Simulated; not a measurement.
Nb IV, 38 electrons, occupied as [Kr] 4d2.

Method: Dirac Kohn-Sham, exchange-only PBE, spin-unpolarised, spherical densities, point nucleus; open shells fill j = l - 1/2 first; computed with a radial shooting solver on a logarithmic mesh with Libxc functionals.

Energy parts (eV):
total: -103852.354
kinetic: 107557.596
electron-nucleus: -249732.983
Hartree: 41480.186
exchange: -3157.153

Orbitals (lengths in bohr, moments of r in powers of bohr; r(max) is where P^2 peaks):
orbital  occ.  eigenvalue (eV)     <r^2>   r(max)   <1/r>
1s1/2       2        -18831.13  0.001757  0.02349   42.40
2s1/2       2        -2659.452   0.02938   0.1333   9.626
2p1/2       2        -2443.156   0.02224   0.1039   9.601
2p3/2       4        -2347.358   0.02361   0.1076   9.164
3s1/2       2        -468.4602    0.2252   0.3957   3.275
3p1/2       2        -387.0618    0.2243   0.3832   3.172
3p3/2       4        -371.5409    0.2350   0.3924   3.067
3d3/2       4        -227.8273    0.2241   0.3328   2.872
3d5/2       6        -224.9367    0.2276   0.3355   2.845
4s1/2       2         -87.5750     1.489    1.029   1.189
4p1/2       2         -64.7916     1.801    1.099   1.072
4p3/2       4         -62.5952     1.884    1.124   1.043
4d3/2       2         -29.6355     3.534    1.397  0.7593
4d5/2       0         -29.4075     3.585    1.407  0.7532

The highest occupied level is 4d3/2 at -29.635 eV. Summed over all electrons, <r^2> = 25.49 bohr^2, which gives a Langevin (diamagnetic) susceptibility term of -20.2 x 10^-6 cm^3/mol.

The run behind this needed 0.15 s of wall time on one thread (processor not recorded).
